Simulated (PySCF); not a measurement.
C₂H₉FInN, singlet, geometry from GFN2-xTB (such geometries of metal compounds can be far from the true shape) (core potentials on In); DF-B3LYP/def2-SVP run with PySCF.

The PySCF input:
```python
from pyscf import gto, scf, dft

mol = gto.M(
    atom='''
In   -0.19723020   -0.01882928    0.17711496
F     0.55642047    1.80712501   -0.27333268
C     0.79803014   -0.70744098    2.04441434
H     1.68795190   -0.09896459    2.17506753
H     1.06982848   -1.75497943    1.95393930
H     0.13897241   -0.57575688    2.89796771
C    -2.02584665   -0.30715011   -1.05761949
H    -1.98664489    0.42191774   -1.86148378
H    -2.91833863   -0.14237618   -0.46049408
H    -2.04226662   -1.31383297   -1.46470289
N     1.52739627   -0.59624386   -1.46737595
H     2.36841115   -1.08296089   -1.17523454
H     1.75085157    0.39296199   -1.54314564
H     1.26285520   -0.92624585   -2.38968978
''',
    basis='def2-svp',
    ecp={'In': 'def2-svp'},
    verbose=4,
    max_memory=1800,
)

mf = dft.RKS(mol)
mf.xc = 'b3lyp'
mf = mf.density_fit(auxbasis='def2-universal-jkfit')
mf.kernel()
```

Output, abridged:

```
PySCF version 2.14.0

[INPUT] verbose = 4
[INPUT] num. atoms = 14
[INPUT] num. electrons = 58
[INPUT] charge = 0
[INPUT] spin (= nelec alpha-beta = 2S) = 0
[INPUT] symmetry False subgroup None
[INPUT] Mole.unit = angstrom
[INPUT] Symbol           X                Y                Z      unit          X                Y                Z       unit  Magmom
[INPUT]  1 In    -0.197230200000  -0.018829280000   0.177114960000 AA   -0.372711061493  -0.035582182323   0.334698766963 Bohr   0.0
[INPUT]  2 F      0.556420470000   1.807125010000  -0.273332680000 AA    1.051482298402   3.414971341752  -0.516523906093 Bohr   0.0
[INPUT]  3 C      0.798030140000  -0.707440980000   2.044414340000 AA    1.508058403748  -1.336869701494   3.863383187733 Bohr   0.0
[INPUT]  4 H      1.687951900000  -0.098964590000   2.175067530000 AA    3.189766802439  -0.187015971130   4.110281934134 Bohr   0.0
[INPUT]  5 H      1.069828480000  -1.754979430000   1.953939300000 AA    2.021682827460  -3.316430476945   3.692410141024 Bohr   0.0
[INPUT]  6 H      0.138972410000  -0.575756880000   2.897967710000 AA    0.262619793771  -1.088022817534   5.476365289733 Bohr   0.0
[INPUT]  7 C     -2.025846650000  -0.307150110000  -1.057619490000 AA   -3.828295338868  -0.580429587030  -1.998611180102 Bohr   0.0
[INPUT]  8 H     -1.986644890000   0.421917740000  -1.861483780000 AA   -3.754214748867   0.797308975695  -3.517694529520 Bohr   0.0
[INPUT]  9 H     -2.918338630000  -0.142376180000  -0.460494080000 AA   -5.514860749438  -0.269051986862  -0.870207693184 Bohr   0.0
[INPUT] 10 H     -2.042266620000  -1.313832970000  -1.464702890000 AA   -3.859324585141  -2.482784486724  -2.767887315959 Bohr   0.0
[INPUT] 11 N      1.527396270000  -0.596243860000  -1.467375950000 AA    2.886360633982  -1.126737598854  -2.772938667273 Bohr   0.0
[INPUT] 12 H      2.368411150000  -1.082960890000  -1.175234540000 AA    4.475648423866  -2.046499485715  -2.220871412729 Bohr   0.0
[INPUT] 13 H      1.750851570000   0.392961990000  -1.543145640000 AA    3.308629952065   0.742590538464  -2.916122629917 Bohr   0.0
[INPUT] 14 H      1.262855200000  -0.926245850000  -2.389689780000 AA    2.386450462983  -1.750350980515  -4.515859206872 Bohr   0.0

nuclear repulsion = 283.042595527123
number of shells = 61
number of NR pGTOs = 220
number of NR cGTOs = 127
basis = def2-svp
ecp = {'In': 'def2-svp'}

******** <class 'pyscf.df.df_jk.DFRKS'> ********
method = DFRKS
initial guess = minao
damping factor = 0
level_shift factor = 0
DIIS = <class 'pyscf.scf.diis.CDIIS'>
diis_start_cycle = 1
diis_space = 8
diis_damp = 0
SCF conv_tol = 1e-09
SCF conv_tol_grad = None
SCF max_cycles = 50
direct_scf = False
XC library pyscf.dft.libxc version 7.1.2
    S. Lehtola, C. Steigemann, M. J. T. Oliveira, and M. A. L. Marques,  SoftwareX 7, 1–5 (2018)
XC functionals = b3lyp
    P. J. Stephens, F. J. Devlin, C. F. Chabalowski, and M. J. Frisch,  J. Phys. Chem. 98, 11623 (1994)
radial grids:
    Treutler-Ahlrichs [JCP 102, 346 (1995); DOI:10.1063/1.469408] (M4) radial grids

becke partition: Becke, JCP 88, 2547 (1988); DOI:10.1063/1.454033
pruning grids: <function nwchem_prune>
grids dens level: 3
symmetrized grids: False
atomic radii adjust function: <function treutler_atomic_radii_adjust>
small_rho_cutoff = 0
Set gradient conv threshold to 3.16228e-05
Initial guess from minao.
tot grids = 166552
******** <class 'pyscf.df.df.DF'> ********
auxbasis = def2-universal-jkfit
init E= -404.75433863189
  HOMO = -0.686216211750903  LUMO = -0.52237673458319  gap/eV = 4.45830
cycle= 1 E= -425.200132842762  delta_E= -20.4  |g|=  2.1  |ddm|= 12.7
  HOMO = 0.0497867263885063  LUMO = 0.0615610278968671  gap/eV = 0.32040
cycle= 2 E= -421.889241462761  delta_E= 3.31  |g|= 4.08  |ddm|= 11.2
  HOMO = -0.238827819731323  LUMO = -0.00939440707944783  gap/eV = 6.24320
cycle= 3 E= -426.18337456689  delta_E= -4.29  |g|= 0.728  |ddm|= 9.52
  HOMO = -0.239564529042724  LUMO = -0.0177543074921843  gap/eV = 6.03576
cycle= 4 E= -426.245140116082  delta_E= -0.0618  |g|= 0.516  |ddm|= 1.06
  HOMO = -0.243138700632915  LUMO = -0.00225871731091374  gap/eV = 6.55468
cycle= 5 E= -426.291752144073  delta_E= -0.0466  |g|= 0.0387  |ddm|= 0.463
  HOMO = -0.241660312601532  LUMO = 0.00184607136948548  gap/eV = 6.62615
cycle= 6 E= -426.292041188442  delta_E= -0.000289  |g|= 0.0242  |ddm|= 0.0593
  HOMO = -0.242656451000048  LUMO = 0.00126682029469262  gap/eV = 6.63749
cycle= 7 E= -426.292149549351  delta_E= -0.000108  |g|= 0.00635  |ddm|= 0.0225
  HOMO = -0.242960780698169  LUMO = 0.00111317818110064  gap/eV = 6.64159
cycle= 8 E= -426.292158526343  delta_E= -8.98e-06  |g|= 0.00101  |ddm|= 0.00583
  HOMO = -0.242880257716461  LUMO = 0.00115640251997171  gap/eV = 6.64058
cycle= 9 E= -426.292158734639  delta_E= -2.08e-07  |g|= 0.00044  |ddm|= 0.00139
  HOMO = -0.242932024641515  LUMO = 0.00113596984549871  gap/eV = 6.64143
cycle= 10 E= -426.292158786415  delta_E= -5.18e-08  |g|= 0.000101  |ddm|= 0.000539
  HOMO = -0.242924194128786  LUMO = 0.00114051158894847  gap/eV = 6.64134
cycle= 11 E= -426.292158789166  delta_E= -2.75e-09  |g|= 1.73e-05  |ddm|= 0.000112
  HOMO = -0.242924434936473  LUMO = 0.00114049313727385  gap/eV = 6.64134
cycle= 12 E= -426.292158789233  delta_E= -6.7e-11  |g|= 1.84e-06  |ddm|= 2.02e-05
  HOMO = -0.242924400576886  LUMO = 0.00114048858233205  gap/eV = 6.64134
Extra cycle  E= -426.292158789236  delta_E= -2.84e-12  |g|= 1.57e-06  |ddm|= 4.82e-06
converged SCF energy = -426.292158789236
```
